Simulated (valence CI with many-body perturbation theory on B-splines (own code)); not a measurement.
Og¹¹³⁺: fill in the table

Method: relativistic CI+MBPT: three valence electrons over a frozen Dirac-Fock core [He], a basis of 11 s, 11 p, 9 d, 7 f, 5 g, 2 h, 1 i functions for each j, with the one-electron correlation potential Σ1 (screened to all orders), the two-electron term Σ2, the three-electron term Σ3, Breit, model QED; selected single and double excitations, second order for the rest (own B-spline code, finite nucleus).

No measured spectrum was set against this ion. As an estimate, large intervals hold to a few tenths of a per cent, small ones and those within an open d or f shell to about a per cent. The start configuration was taken from a lighter ion of the sequence.

| Level | E (eV) |
| --- | --- |
| (2s^2 2p1/2) J=1/2 | 0 |
| (2s 2p1/2^2) J=1/2 | 397 |
| (2s^2 2p3/2) J=3/2 | 15547 |
| (2s 2p1/2 2p3/2) J=3/2 [a] | ? |
| (2s 2p1/2 2p3/2) J=5/2 | ? |
| (2s 2p1/2 2p3/2) J=3/2 [b] | 15918 |
| (2s 2p1/2 2p3/2) J=1/2 | 15927 |
| (2p1/2^2 2p3/2) J=3/2 | ? |
| (2s 2p3/2^2) J=5/2 | 31325 |
| (2s 2p3/2^2) J=1/2 | 31552 |
| (2s 2p3/2^2) J=3/2 | 31556 |
| (2p1/2 2p3/2^2) J=3/2 | 31741 |
| (2p1/2 2p3/2^2) J=5/2 | ? |
| (2p1/2 2p3/2^2) J=1/2 | 31879 |
| (2s^2 3s) J=1/2 | 36644 |
| (2s^2 3p1/2) J=1/2 | 36745 |
| (2s 2p1/2 3s) J=1/2 [a] | ? |
| (2s 2p1/2 3s) J=3/2 | ? |
| (2s 2p1/2 3p1/2) J=1/2 [a] | 36873 |
| (2s 2p1/2 3p1/2) J=3/2 | 36892 |

Levels are named by their leading jj configuration (3d3/2^4 stands for four electrons in 3d with j = 3/2), which in mixed levels can hold well under half, so a name can repeat and another be missing. Letters in brackets count levels of one name in rising energy.

**Question.** The levels stand in rising order. What does the calculation give for the missing energies?

**Answer.** (2s 2p1/2 2p3/2) J=3/2 [a] 15719; (2s 2p1/2 2p3/2) J=5/2 15745; (2p1/2^2 2p3/2) J=3/2 16316; (2p1/2 2p3/2^2) J=5/2 31747; (2s 2p1/2 3s) J=1/2 [a] 36803; (2s 2p1/2 3s) J=3/2 36824.

The calculation behind this needed 1.8 min of wall time on one thread of Arm Neoverse V1. The host was shared with other jobs.
